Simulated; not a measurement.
Reactions of `[F][Sn]([F])([F])[SeH]`.

Computed with an electronic-structure code on PBE0-D4/def2-TZVP structures; ΔE is electronic, products minus reactants. CCSD(T)/CBS adds triple-zeta CCSD(T) − MP2 to the extrapolated MP2 energy (def2 sets, frozen cores). This one scheme is used for every species, atoms too. DFT in def2-TZVPP. No spin–orbit coupling; open shells (•) take unrestricted orbitals. Spin–orbit coupling would lower the free atoms: a little for F; clearly for Se; strongly for Sn. Elements past krypton have def2 core potentials. Bonds to Ga, I, In, Se, Sn are less sure, by a few kJ/mol each and by 10 to 20 or more in all where they break to atoms, as the def2 sets lack core-valence functions. Scalar relativity is left out up to krypton. One conformer a species, not always the lowest.

```
                                                                               reaction  CCSD(T)/CBS(def2) (kJ/mol)
                      `[F][Sn]([F])([F])[SeH]` + CH₃OH → `C[O][Sn]([F])([F])[F]` + H₂Se                           ?
                          `[F][Sn]([F])([F])[SeH]` + HI → `[F][Sn]([F])([F])[I]` + H₂Se                         -23
                        `[F][Sn]([F])([F])[SeH]` + HCl → `[F][Sn]([F])([F])[Cl]` + H₂Se                          12
`[F][Sn]([F])([F])[SeH]` + `[CH3][GaH][F]` → `[CH3][Ga]([F])[SeH]` + `[F][SnH]([F])[F]`                         -34
                      `[F][Sn]([F])([F])[SeH]` + NH₃ → `[NH2][Sn]([F])([F])[SeH]` + H–F                          34
       `[F][Sn]([F])([F])[SeH]` + `C[O][SnH3]` → `C[O][SnH2][SeH]` + `[F][SnH]([F])[F]`                         -15
                   `[F][Sn]([F])([F])[SeH]` + `OPO` → `OP(O)[SeH]` + `[F][SnH]([F])[F]`                          51
`[F][Sn]([F])([F])[SeH]` + `[Cl][InH][Cl]` → `[Cl][In]([Cl])[SeH]` + `[F][SnH]([F])[F]`                           ?
                              `[F][Sn]([F])([F])[SeH]` + H₂ → H₂Se + `[F][SnH]([F])[F]`                           ?
                                       `[F][Sn]([F])([F])[SeH]` → 3 F• + H• + Se• + Sn•                        1912
```

Question: Fill in the missing values. (Best estimate.)

Answer: Computed: `[F][Sn]([F])([F])[SeH]` + CH₃OH → `C[O][Sn]([F])([F])[F]` + H₂Se: +68.6 kJ/mol; `[F][Sn]([F])([F])[SeH]` + `[Cl][InH][Cl]` → `[Cl][In]([Cl])[SeH]` + `[F][SnH]([F])[F]`: -30.5 kJ/mol; `[F][Sn]([F])([F])[SeH]` + H₂ → H₂Se + `[F][SnH]([F])[F]`: +59.9 kJ/mol.

Largest T1 diagnostic: 0.015, for `[F][SnH]([F])[F]`.

Wall times of runs on species here (2 to 10 atoms): PBE0-D4/def2-TZVPP single point (21 runs), 0.05 to 8 s each on 2 to 4 threads; PBE0-D4/def2-TZVP relaxation (21 runs), 0.15 to 93 s each on 2 to 4 threads, plus one NVIDIA H100 GPU for one of the runs; CCSD(T)/def2-TZVPP single point (21 runs), 0.1 s to 4.4 min each on 2 to 4 threads, plus one NVIDIA H100 GPU for 2 of the runs; PBE0-D4/def2-TZVP vibrational analysis (21 runs), 0.15 s to 7.6 min each on 2 to 4 threads, plus one NVIDIA H100 GPU for one of the runs. They ran on various AMD EPYC, Arm Neoverse and Intel Xeon processors (where recorded). Some hosts and some GPUs were shared, so the times are rough. The program was a development build.
